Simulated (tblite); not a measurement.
C₈H₁₃OP.
Geometry (GFN2-xTB, Å), atoms numbered from 1 in this order:
```xyz
23
C8H13OP angstrom
C      2.6795    1.3585    0.9214
C      2.0389    1.0903   -0.0549
C      1.2437    0.7256   -1.1985
P      0.2436   -0.8351   -0.9040
C      1.5736   -1.8116   -0.1328
C      1.3929   -2.8163    0.7101
C     -0.6858   -0.2915    0.6273
C     -2.1488    0.0293    0.3267
C     -2.3022    1.0810   -0.7718
O     -1.6268    2.2844   -0.4941
H      3.2526    1.6180    1.7607
H      0.5400    1.5287   -1.4339
H      1.8850    0.5506   -2.0684
H      2.5665   -1.5875   -0.5052
H      0.4169   -3.0939    1.0749
H      2.2182   -3.4027    1.0812
H     -0.1752    0.5806    1.0441
H     -0.6384   -1.0984    1.3610
H     -2.6351    0.3836    1.2422
H     -2.6665   -0.8747    0.0002
H     -3.3705    1.2743   -0.9504
H     -1.8615    0.7045   -1.7001
H     -1.9455    2.6293    0.3473
```

Computed values, GFN2-xTB/tblite, gas phase, harmonic and unscaled. Against measured fundamentals such values can be off by several per cent, at times by over 20. One conformer, not necessarily the lowest.

Harmonic wavenumbers (cm⁻¹): 45.9, 51.1, 68.7, 89.3, 119.8, 136.4, 179.5, 190.2, 230.9, 266.5, 297.2, 331.1, 345.0, 368.2, 419.5, 505.8, 540.3, 620.6, 633.1, 677.2, 699.1, 715.9, 757.2, 815.5, 884.8, 905.5, 921.5, 996.3, 1000.7, 1004.8, 1010.0, 1055.2, 1101.5, 1114.2, 1125.2, 1152.8, 1197.8, 1235.0, 1252.0, 1264.5, 1310.9, 1340.5, 1347.9, 1397.3, 1403.6, 1430.7, 1474.1, 1479.5, 1653.9, 2278.7, 2869.7, 2928.7, 2932.8, 2950.6, 2955.5, 2957.9, 2971.1, 2982.9, 3024.2, 3084.1, 3102.7, 3395.9, 3546.6.

A = 1441, B = 849.4, C = 650.3 MHz; mass 156.070 u (most abundant isotopes); point group C1, symmetry number 1.

Problem. What is the zero-point energy?

Solution. Half the sum of the wavenumbers: 40573 cm⁻¹ = 116.00 kcal/mol.

Problem. What is S at 298.15 K and 1 bar for an ideal gas of classical rigid rotors and harmonic oscillators?

Solution. Translation 41.07, rotation 30.38, vibration 42.26: S = 113.7 cal/(mol K).

Problem. And Cp and H(298.15 K) − H(0)?

Solution. Cp = 48.97 cal/(mol K), of which vibrations give 41.02 (their classical limit is 63 R = 125.2); H(298.15 K) − H(0) = 8.84 kcal/mol without the zero-point energy, 6.47 from vibrations.

Problem. Blend soft modes into free rotors: weight 1/[1 + (100 cm⁻¹/ν̃)⁴] for the oscillator and the rest for a rotor with moment μB/(μ + B), μ = h/(8π²ν), B = 10⁻⁴⁴ kg m². What vibrational entropy results?

Solution. 38.38 cal/(mol K) in place of 42.26, which changes −T·S at 298.15 K by +1.16 kcal/mol.

Problem. How do the functions run with temperature in this model?

Solution. 
```json
{"T (K)": "50", "S (cal/(mol K))": "62.4", "Cp (cal/(mol K))": "16.2", "H − H(0) (kcal/mol)": "0.57", "G − H(0) (kcal/mol)": "-2.55", "ln q(vib)": "0.86"}
{"T (K)": "100", "S (cal/(mol K))": "76.1", "Cp (cal/(mol K))": "24.0", "H − H(0) (kcal/mol)": "1.58", "G − H(0) (kcal/mol)": "-6.03", "ln q(vib)": "2.76"}
{"T (K)": "373.15", "S (cal/(mol K))": "125.7", "Cp (cal/(mol K))": "57.9", "H − H(0) (kcal/mol)": "12.85", "G − H(0) (kcal/mol)": "-34.05", "ln q(vib)": "13.06"}
{"T (K)": "500", "S (cal/(mol K))": "144.5", "Cp (cal/(mol K))": "70.7", "H − H(0) (kcal/mol)": "21.04", "G − H(0) (kcal/mol)": "-51.20", "ln q(vib)": "17.51"}
{"T (K)": "750", "S (cal/(mol K))": "176.8", "Cp (cal/(mol K))": "88.4", "H − H(0) (kcal/mol)": "41.11", "G − H(0) (kcal/mol)": "-91.48", "ln q(vib)": "25.74"}
{"T (K)": "1000", "S (cal/(mol K))": "203.9", "Cp (cal/(mol K))": "100.1", "H − H(0) (kcal/mol)": "64.77", "G − H(0) (kcal/mol)": "-139.17", "ln q(vib)": "33.23"}
```

q(vib) and H(0) count from the zero-point level.

Problem. What must be added to the electronic energy to get the Gibbs energy at 298.15 K and 1 bar?

Solution. ZPE + [H(298.15 K) − H(0)] − T·S = 116.00 + 8.84 − 33.90 = 90.94 kcal/mol.

Hindered rotation and anharmonicity are outside this model. Other conformers, if any are populated, would add a mixing term that is left out. The structure is chiral; the term R ln 2 for an equal mix with its mirror image is left out.

The GFN2-xTB harmonic vibrations run behind this (23 atoms in its input) took 2 s of wall time on one thread of Arm Neoverse N1. The host was shared with other jobs.
